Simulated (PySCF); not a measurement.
Two-dimensional NMR puzzle

Compound of formula C7H8FNO. Correlations simulated from computed shifts and the bond graph:

HSQC (one-bond C–H):
```
  δH    δC
3.27  55.7
2.99  28.4
2.53  31.8
2.16  31.8
1.92  21.0
1.66  26.1
1.49  21.0
1.40  26.1
```

COSY cross peaks (H two or three bonds apart, from the bond graph; peaks can be absent where the dihedral angle is near 90°):
```
  δH    δH
3.27  2.99
2.99  1.66
2.99  1.40
2.53  2.16
2.53  1.92
2.53  1.49
2.16  1.92
2.16  1.49
1.92  1.66
1.92  1.49
1.92  1.40
1.66  1.49
1.66  1.40
1.49  1.40
```

HMBC (two and three bonds, from the bond graph):
```
  δH                             δC
3.27  124.0, 94.6, 31.8, 28.4, 26.1
2.99  124.0, 94.6, 55.7, 26.1, 21.0
2.53         94.6, 55.7, 26.1, 21.0
2.16         94.6, 55.7, 26.1, 21.0
1.92         94.6, 31.8, 28.4, 26.1
1.66  124.0, 55.7, 31.8, 28.4, 21.0
1.49         94.6, 31.8, 28.4, 26.1
1.40  124.0, 55.7, 31.8, 28.4, 21.0
```

Carbons without hydrogens: δ 124.0, 94.6.

[PySCF: shielding tensors at PBE0/pcSseg-1 (GIAO); structure optimised with GFN2-xTB; one computed conformer; no solvent model; non-relativistic]

Chemical shifts δ = σref − σ; TMS for ¹H (σref 31.72) and ¹³C (σref 186.93), all at this level.

Exchangeable hydrogens are left out of these lists.

Which molecule is this?

Results:

`C1C[C@@H](C#N)[C@H]2[C@@](F)(C1)O2`.

Numbering as in the mapped SMILES `[N:1]#[C:2][C@@H:3]1[CH2:4][CH2:5][CH2:6][C@@:7]2([F:8])[O:9][C@@H:10]12`; H(Xn) means a hydrogen on atom n. Ha(C4), Ha(C5), Ha(C6) are cis to C2 on the ring; Hb(C4), Hb(C5), Hb(C6) are trans to C2 on the ring.

1. δC 124.0 is C2, a nitrile carbon.
2. δC 94.6 is C7, an epoxide ring carbon.
3. δC 55.7 is C10, an epoxide ring carbon (δH 3.27).
4. δC 31.8 is C6, an sp3 CH2 in a ring (δH 2.16, 2.53).
5. δC 28.4 is C3, an sp3 CH α to a nitrile (δH 2.99).
6. δC 26.1 is C4, an sp3 CH2 in a ring (δH 1.40, 1.66).
7. δC 21.0 is C5, an sp3 CH2 in a ring (δH 1.92, 1.49).
8. HMBC from δH 3.27 reaches the proton-free carbons C2, C7.
9. HMBC from δH 2.99 reaches the proton-free carbons C2, C7.
10. HMBC from δH 2.53 reaches the proton-free carbon C7.
11. HMBC from δH 2.16 reaches the proton-free carbon C7.
12. COSY links 3.27–2.99, 2.99–1.66, 2.99–1.40, 2.53–2.16, 2.53–1.92, 2.53–1.49.

The shifts were computed for this structure.

Shifts are as computed. Against solution values, carbons near 30 ppm lie about +3 ppm off and those near 130 ppm about +5 ppm. Of 1211 compounds with measured shifts, 218 miss one by over three times the rms of a fit or turn the order of signals round; such compounds aren't used in these exercises.

The PBE0/pcSseg-1 NMR shielding run behind this (18 atoms in its input) took 34 s of wall time on one thread (processor not recorded).
